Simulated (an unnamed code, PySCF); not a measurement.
Process, species as SMILES: Cl[SiH](Cl)O[SiH](Cl)Cl + 6 [H][H] (H2) → 4 Cl (HCl) + O (H2O) + 2 [SiH4] (SiH4)
Structures are relaxed separately at B3LYP-D3(BJ)/def2-TZVP in the unnamed code, one conformer each, not searched for the lowest. Frequencies are from the unnamed code or PySCF.

Quantity: energy of full hydrogenation (0 K, with B3LYP-D3(BJ) harmonic zero-point energies), in kJ/mol. Correlated levels leave the core frozen unless marked. No spin-orbit coupling. No relativistic terms. Basis-set limits of correlation are two-point, X^-3; Hartree-Fock from the larger set.

```tsv
level	program	energy of full hydrogenation (kJ/mol)
PBE-D4/def2-TZVPD	unnamed code + dftd4	527.3
B3LYP-D3(BJ)/def2-TZVPD	unnamed code + dftd3	540.6
HSE06-D3(BJ)/def2-TZVPD	unnamed code + dftd3	524.3
B2GP-PLYP/def2-TZVPD	unnamed code	546.9
SCS-MP2/aug-cc-pV(T+d)Z	unnamed code	541.1
SCS-MP2/cc-pV(Q+d)Z	unnamed code	561.7
```

### Question
What does CCSD(T)/CBS(cc-pV(T+d)Z,cc-pV(Q+d)Z) (unnamed code) give?

### Answer
559.8 kJ/mol
